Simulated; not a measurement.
The astatine ion At2+, [Hg] 6p3. Calculated with a radial shooting solver on a logarithmic mesh with Libxc functionals: non-relativistic Kohn-Sham, PBE, spin-polarised, spherical densities, point nucleus. Every spin shell is full or empty, so the densities are truly spherical. Functionals are evaluated on that one density, not self-consistently. Rank these exchange functionals by their error against the exact value of the orbitals, and give that value: LDA, B88, revPBE, RPBE, OPTX, AM05, G96, revTPSS, MS2, Tao-Mo.

Answer. Exact: -379.775 hartree. From best to worst, with 100 (|E| - |E exact|)/|E exact| (equal figures are ties): B88 +0.03, RPBE -0.26, revPBE -0.29, G96 +0.44, MS2 -0.70, Tao-Mo -0.86, revTPSS -0.93, OPTX +1.93, AM05 -3.55, LDA -3.73.

Time and hardware: the calculation behind this took 0.24 s of wall time on one thread (processor not recorded).
